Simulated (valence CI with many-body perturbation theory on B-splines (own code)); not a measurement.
# Energy levels of Ts112+

Level of theory: configuration interaction combined with many-body perturbation theory (CI+MBPT): three valence electrons over a frozen Dirac-Fock core [He], a basis of 11 s, 11 p, 9 d, 7 f, 5 g, 2 h, 1 i functions for each j, with the one-electron correlation potential Σ1, the two-electron term Σ2, the three-electron term Σ3, Breit, model QED; selected CI, second order for the rest (own B-spline code, finite nucleus).

The last digits are not significant, and no measured levels were compared; by estimate large intervals hold to a few tenths of a per cent, small ones and those within an open d or f shell to about a per cent. The start configuration was taken from a lighter ion of the sequence.

Levels 1 to 45 of 99, with energies above the lowest level, (2s^2 2p1/2) J=1/2. "Leading %" is the weight of the configuration and term that name the level; weights of strongly mixed levels are sums over their largest components and can fall short. In the jj column 3d3/2^4 stands for four electrons in 3d with j = 3/2. Lifetimes count E1, E2, E3, M1 and M2 decay at the calculated energies, and are blank where another channel may lead or the interval is too uncertain; long ones can be off by a factor of two.

| No. | Configuration | Term | J | E (× 10³ cm⁻¹) | Leading % | Lifetime | Second component | g | Leading jj |
| --- | --- | --- | --- | --- | --- | --- | --- | --- | --- |
| 1 | 2s2 2p | 2P° | 1/2 | 0.00 | 100 |  |  | 0.503 | 2s^2 2p1/2 (100 %) |
| 2 | 2s 2p2 | 4P | 1/2 | 3440.8 | 45 | 43.7 ps | 33 % 2s 2p2 2S | 1.859 | 2s 2p1/2^2 (100 %) |
| 3 | 2s2 2p | 2P° | 3/2 | 119110 | 98 | 22.0 fs |  | 1.237 | 2s^2 2p3/2 (98 %) |
| 4 | 2s 2p2 | 4P | 3/2 | 120790 | 89 | 38.0 fs | 7 % 2s 2p2 2D | 1.553 | 2s 2p1/2 2p3/2 (100 %) |
| 5 | 2s 2p2 | 2D | 5/2 | 121010 | 66 | 1.13 ps | 34 % 2s 2p2 4P | 1.214 | 2s 2p1/2 2p3/2 (100 %) |
| 6 | 2s 2p2 | 2D | 3/2 | 122380 | 60 | 456 as | 39 % 2s 2p2 2P | 0.906 | 2s 2p1/2 2p3/2 (100 %) |
| 7 | 2s 2p2 | 2P | 1/2 | 122450 | 67 | 443 as | 33 % 2s 2p2 4P | 1.274 | 2s 2p1/2 2p3/2 (100 %) |
| 8 | 2p3 | 2P° | 3/2 | 125830 | 49 | 620 as | 27 % 2p3 2D° | 1.240 | 2p1/2^2 2p3/2 (98 %) |
| 9 | 2s 2p2 | 4P | 5/2 | 240330 | 66 | 1.80 fs | 34 % 2s 2p2 2D | 1.357 | 2s 2p3/2^2 (100 %) |
| 10 | 2s 2p2 | 2S | 1/2 | 242130 | 67 | 575 as | 22 % 2s 2p2 4P | 1.839 | 2s 2p3/2^2 (100 %) |
| 11 | 2s 2p2 | 2P | 3/2 | 242170 | 56 | 296 as | 33 % 2s 2p2 2D | 1.116 | 2s 2p3/2^2 (100 %) |
| 12 | 2p3 | 4S° | 3/2 | 243980 | 56 | 300 as | 44 % 2p3 2D° | 1.384 | 2p1/2 2p3/2^2 (100 %) |
| 13 | 2p3 | 2D° | 5/2 | 244030 | 100 | 305 as |  | 1.091 | 2p1/2 2p3/2^2 (100 %) |
| 14 | 2p3 | 2P° | 1/2 | 245080 | 100 | 294 as |  | 0.503 | 2p1/2 2p3/2^2 (100 %) |
| 15 | 2s2 3s | 2S | 1/2 | 287350 | 96 | 302 as |  | 1.934 | 2s^2 3s (96 %) |
| 16 | 2s2 3p | 2P° | 1/2 | 288270 | 87 | 2.39 fs | 6 % 2s 2p 3s 2P° | 0.648 | 2s^2 3p1/2 (87 %) |
| 17 | 2s 2p 3s | 4P° | 1/2 | 288900 | 86 | 320 as | 11 % 2s 2p 3s 2P° | 2.296 | 2s 2p1/2 3s (96 %) |
| 18 | 2s 2p 3s | 4P° | 3/2 | 289090 | 56 | 293 as | 44 % 2s 2p 3s 2P° | 1.431 | 2s 2p1/2 3s (100 %) |
| 19 | 2s 2p 3p | 4D | 1/2 | 289560 | 73 | 532 as | 22 % 2s 2p 3p 2P | 0.166 | 2s 2p1/2 3p1/2 (100 %) |
| 20 | 2s 2p 3p | 4D | 3/2 | 289720 | 37 | 193 as | 37 % 2s 2p 3p 2D | 0.985 | 2s 2p1/2 3p1/2 (100 %) |
| 21 | 2s 2p 3s | 2P° | 1/2 | 289920 | 93 | 347 as | 6 % 2s2 3p 2P° | 0.516 | 2s 2p1/2 3s (94 %) |
| 22 | 2s 2p 3p | 4P | 1/2 | 290950 | 43 | 287 as | 32 % 2s 2p 3p 2S | 1.807 | 2s 2p1/2 3p1/2 (98 %) |
| 23 | 2p2 3s | 4P | 1/2 | 293090 | 43 | 349 as | 31 % 2p2 3s 2S | 1.938 | 2p1/2^2 3s (95 %) |
| 24 | 2p2 3p | 2P° | 1/2 | 293600 | 48 | 132 as | 36 % 2p2 3p 4D° | 0.600 | 2p1/2^2 3p1/2 (96 %) |
| 25 | 2s2 3p | 2P° | 3/2 | 323520 | 96 | 2.35 fs |  | 1.291 | 2s^2 3p3/2 (96 %) |
| 26 | 2s2 3d | 2D | 3/2 | 324250 | 94 | 70.9 as |  | 0.761 | 2s^2 3d3/2 (94 %) |
| 27 | 2s 2p 3p | 4P | 3/2 | 325030 | 35 | 2.00 fs | 24 % 2s 2p 3p 4D | 1.414 | 2s 2p1/2 3p3/2 (100 %) |
| 28 | 2s 2p 3p | 2D | 5/2 | 325240 | 44 | 3.07 fs | 40 % 2s 2p 3p 4D | 1.246 | 2s 2p1/2 3p3/2 (100 %) |
| 29 | 2s 2p 3p | 2D | 3/2 | 325380 | 45 | 1.17 fs | 26 % 2s 2p 3p 2P | 1.133 | 2s 2p1/2 3p3/2 (98 %) |
| 30 | 2s 2p 3p | 2P | 1/2 | 325430 | 44 | 486 as | 22 % 2s 2p 3p 2S | 1.366 | 2s 2p1/2 3p3/2 (100 %) |
| 31 | 2s 2p 3d | 4F° | 3/2 | 325670 | 64 | 229 as | 15 % 2s 2p 3d 2D° | 0.592 | 2s 2p1/2 3d3/2 (100 %) |
| 32 | 2s 2p 3d | 2F° | 5/2 | 325880 | 40 | 453 as | 34 % 2s 2p 3d 4F° | 0.926 | 2s 2p1/2 3d3/2 (100 %) |
| 33 | 2s 2p 3d | 2P° | 3/2 | 326040 | 29 | 64.9 as | 27 % 2s 2p 3d 2D° | 1.036 | 2s 2p1/2 3d3/2 (100 %) |
| 34 | 2s 2p 3d | 4D° | 1/2 | 326110 | 51 | 58.6 as | 44 % 2s 2p 3d 2P° | 0.475 | 2s 2p1/2 3d3/2 (100 %) |
| 35 | 2p2 3p | 2P° | 3/2 | 328960 | 37 | 859 as | 18 % 2p2 3p 4D° | 1.290 | 2p1/2^2 3p3/2 (96 %) |
| 36 | 2p2 3d | 2D | 3/2 | 329520 | 44 | 378 as | 30 % 2p2 3d 4F | 0.756 | 2p1/2^2 3d3/2 (96 %) |
| 37 | 2s2 3d | 2D | 5/2 | 331050 | 96 | 95.4 as |  | 1.161 | 2s^2 3d5/2 (96 %) |
| 38 | 2s 2p 3d | 4P° | 5/2 | 332450 | 34 | 95.3 as | 32 % 2s 2p 3d 4D° | 1.287 | 2s 2p1/2 3d5/2 (100 %) |
| 39 | 2s 2p 3d | 2F° | 7/2 | 332680 | 44 | 96.2 as | 34 % 2s 2p 3d 4F° | 1.166 | 2s 2p1/2 3d5/2 (100 %) |
| 40 | 2s 2p 3d | 2F° | 5/2 | 332820 | 44 | 93.8 as | 28 % 2s 2p 3d 2D° | 1.035 | 2s 2p1/2 3d5/2 (100 %) |
| 41 | 2s 2p 3d | 2P° | 3/2 | 332890 | 40 | 93.0 as | 29 % 2s 2p 3d 2D° | 1.152 | 2s 2p1/2 3d5/2 (100 %) |
| 42 | 2p2 3d | 2D | 5/2 | 336330 | 39 | 94.4 as | 17 % 2p2 3d 4D | 1.161 | 2p1/2^2 3d5/2 (96 %) |
| 43 | 2p3 | 2P° | 3/2 | 364450 | 50 | 199 as | 28 % 2p3 2D° | 1.235 | 2p3/2^3 (100 %) |
| 44 | 2s2 4s | 2S | 1/2 | 382100 | 96 | 474 as |  | 1.967 | 2s^2 4s (96 %) |
| 45 | 2s2 4p | 2P° | 1/2 | 382440 | 95 | 758 as |  | 0.634 | 2s^2 4p1/2 (95 %) |

The ionisation energy to 2s2 1S_0 of the next ion comes out as 60758 eV. All 99 levels together are meant to be complete up to 414770 × 10³ cm⁻¹.

Timing: the calculation behind this took 2.1 min on one thread of Arm Neoverse V1. The host was shared with other jobs.
